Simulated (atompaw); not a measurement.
**vanadium PAW (atompaw): all-electron and pseudo phase curves**

vanadium (V), PAW, made with atompaw 4.2.0.5 (LDA (PW92), scalar-relativistic). Core [Ar], reference 3d3 4s2 4p0. Waves: 4s (bound): rc 3.00 bohr; 4s channel at 0.15 Ry: rc 2.70 bohr; 4p (bound, empty): rc 3.00 bohr; 4p channel at 0.5 Ry: rc 3.00 bohr; 3d (bound): rc 1.30 bohr; 3d channel at 1.75 Ry: rc 1.30 bohr. Local part: bessel scheme, radius 2.90 bohr. Core correction: smooth core density matched at 2.95 bohr. Augmentation charge: sinc compensation charge, radius 2.45 bohr; PAW radius 3.00 bohr; waves and projectors: custom polynom2 7 10 vanderbiltortho.

The phase is arctan(r·u′/u) with u = r·R(r), unwrapped; energies in Ry, scanned from -2 to 5 Ry. A pole is an energy at which the radial function vanishes at the test radius. The pseudo phase is shifted by a multiple of π to meet the all-electron one at the reference energy, and phase errors are pseudo minus all-electron; the curves can meet again beyond the range given. Levels narrower than the energy grid can be missing from the lists of poles.

```
channel  radius (bohr)  reference energy (Ry)  poles, all-electron  poles, pseudo  unbroken range about the reference energy with phases within 0.05 rad  phase error 1 Ry above the reference energy (rad)
      s           3.01                  -0.36                 1.00           1.00                                                              below 3.4                                             -0.000
      p           3.01                  -0.11                 1.77           1.76                                                              below 3.2                                             -0.000
      d           3.01                  -0.40          -0.28, 3.10    -0.28, 3.15                                                              below 4.5                                             +0.005
```

Phases in the d channel:

```tsv
E (Ry)	all-electron	pseudo
-2.00	1.336	1.337
-1.76	1.320	1.321
-1.52	1.299	1.300
-1.28	1.270	1.272
-1.04	1.227	1.228
-0.80	1.140	1.142
-0.56	0.783	0.787
-0.32	-1.469	-1.468
-0.08	-1.768	-1.766
0.16	-1.884	-1.881
0.40	-1.994	-1.990
0.64	-2.148	-2.143
0.88	-2.425	-2.417
1.12	-2.982	-2.972
1.36	-3.715	-3.711
1.60	-4.158	-4.157
1.84	-4.375	-4.375
2.08	-4.495	-4.495
2.32	-4.572	-4.571
2.56	-4.627	-4.624
2.80	-4.669	-4.665
3.04	-4.704	-4.698
3.28	-4.735	-4.727
3.52	-4.764	-4.753
3.76	-4.793	-4.777
4.00	-4.824	-4.802
4.24	-4.859	-4.828
4.48	-4.903	-4.857
4.72	-4.962	-4.890
4.96	-5.052	-4.931
```

Time and hardware: the atompaw run behind this took 3.1 s of wall time on one thread (processor not recorded).
